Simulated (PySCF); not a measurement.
These compounds are isomers of formula C₅H₉OPSi.

A. SMILES CC1=C[P@@H](=O)C([SiH3])=C1
B. SMILES CP([SiH3])c1ccco1
C. SMILES C[P@]1(=O)C=CC=C1[SiH3]

Spectrum 1. 1H NMR (400 MHz, computed): δ 7.64 (m, 1H), 7.00 (m, 1H), 6.31 (m, 1H), 4.43 (m, 3H), 2.10 (s, 3H). 13C{1H} NMR (computed): δ 159.8 (CH), 159.7 (C), 145.5 (C), 135.5 (CH), 21.7 (CH3).

Spectrum 2. 1H NMR (400 MHz, computed): δ 7.09 (m, 1H), 6.84 (m, 1H), 6.67 (m, 1H), 4.35 (m, 3H), 1.52 (m, 3H). 13C{1H} NMR (computed): δ 154.9 (CH), 146.0 (CH), 145.6 (CH), 144.8 (C), 17.5 (CH3).

Spectrum 3. 1H NMR (400 MHz, computed): δ 7.66 (m, 1H), 6.65 (m, 1H), 6.50 (m, 1H), 4.00 (m, 3H), 1.52 (m, 3H). 13C{1H} NMR (computed): δ 161.0 (C), 150.4 (CH), 118.1 (CH), 118.0 (CH), 7.4 (CH3).

Fast rotation and ring inversion assumed for equivalent nuclei, relativity neglected, one conformer, no solvent model. Shieldings: GIAO PBE0/pcSseg-1; coordinates at the GFN2-xTB level; PySCF 2.14.0 with density-fitted response routines.

Referencing at the same level of theory: 1H, 13C vs TMS. Splittings of carbon signals by F and P are missing where no couplings were computed. Where no couplings were computed, multiplicities follow the n + 1 count of equivalent neighbours, and m marks all less simple cases (inequivalent or close neighbours, rings, F or P nearby). Shifts are as computed. Against solution values, carbons near 30 ppm lie about +3 ppm off and those near 130 ppm about +5 ppm. Of 1211 compounds with measured shifts, 218 miss one by over three times the rms of a fit or turn the order of signals round; such compounds aren't used in these exercises.

Question: Which spectrum belongs to which compound?

Answer: 1–A, 2–C, 3–B.

- Spectrum 1 (A): 5 13C signals; δC 159.8 is an alkene CH; δC 159.7 is a fully substituted alkene carbon.
- Spectrum 2 (C): 5 13C signals; δC 154.9 is an alkene CH; δC 146.0 is an alkene CH.
- Spectrum 3 (B): 5 13C signals; δH 7.66 is the hydrogen on an aromatic CH next to the ring oxygen; δH 6.65 is the hydrogen on an aromatic CH.

Run times: 3 timed runs behind this (PBE0/pcSseg-1 NMR shielding; inputs of 17 atoms) took 26 to 93 s of wall time each, on one thread of Arm Neoverse N1 or Arm Neoverse V2 (where recorded). Some hosts were shared with other jobs, which can slow a run.
